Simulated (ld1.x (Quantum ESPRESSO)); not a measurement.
**Transferability test, RRKJ potential for plutonium (Pu)**

ld1.x (Quantum ESPRESSO) 7.5 input, shortened:

```
&input
   title='Pu', zed=94., rel=1, dft='PBE', iswitch=3,
   config='[Rn] 5f6 6d0 7s1 7p0'
 /
 &inputp
   pseudotype=2, tm=.false., rho0=0.005, lloc=-2, rcloc=1.55,
   nlcc=.true.
 /
4
6S  1  0   2.00   0.00  1.30  1.30  0.0
6P  2  1   6.00   0.00  2.35  2.35  0.0
6D  3  2   0.00   0.00  3.95  3.95  0.0
5F  4  3   6.00   0.00  1.75  1.75  0.0
 &test
   configts(1)='5f6 6s2 6p6 6d0 7s1 7p0'
 /
```

Occupied shells without a wave of their own: 7s. They enter only through the test configuration that unscreens the potential, and ld1.x also counts them in the model core charge.

Energies are relative to the spin-unpolarised reference configuration 5f6 6s2 6p6 6d0 7s1 7p0; without spin polarisation the order of configurations can differ from experiment.

ld1.x takes every shell without a wave as core, so the model core holds the 7s electrons as well and exchange and correlation see them twice. This cancels in the reference configuration, but the file is broken for other ones, and its errors say nothing about a proper core correction.

```json
{"valence configuration": "5f6 6s2 6p6 6d0 7s2 7p0", "charge": "0", "ΔE all-electron (eV)": "-6.327", "error AE − PS (meV)": "+29"}
{"valence configuration": "5f6 6s2 6p6 6d0 7s0 7p0", "charge": "+2", "ΔE all-electron (eV)": "11.720", "error AE − PS (meV)": "-245"}
{"valence configuration": "5f5 6s2 6p6 6d0 7s0 7p0", "charge": "+3", "ΔE all-electron (eV)": "33.383", "error AE − PS (meV)": "-348"}
{"valence configuration": "5f6 6s2 6p6 6d0.5 7s1.5 7p0", "charge": "0", "ΔE all-electron (eV)": "-5.053", "error AE − PS (meV)": "-9.1"}
{"valence configuration": "5f6 6s1 6p6 6d0 7s2 7p0", "charge": "+1", "ΔE all-electron (eV)": "47.751", "error AE − PS (meV)": "+117"}
{"valence configuration": "5f5 6s2 6p6 6d1 7s1 7p0", "charge": "+1", "ΔE all-electron (eV)": "2.424", "error AE − PS (meV)": "+7.3"}
{"valence configuration": "5f7 6s2 6p6 6d0 7s0 7p0", "charge": "+1", "ΔE all-electron (eV)": "2.085", "error AE − PS (meV)": "-125"}
```

The run behind this needed 3.4 s of wall time on one thread (processor not recorded).
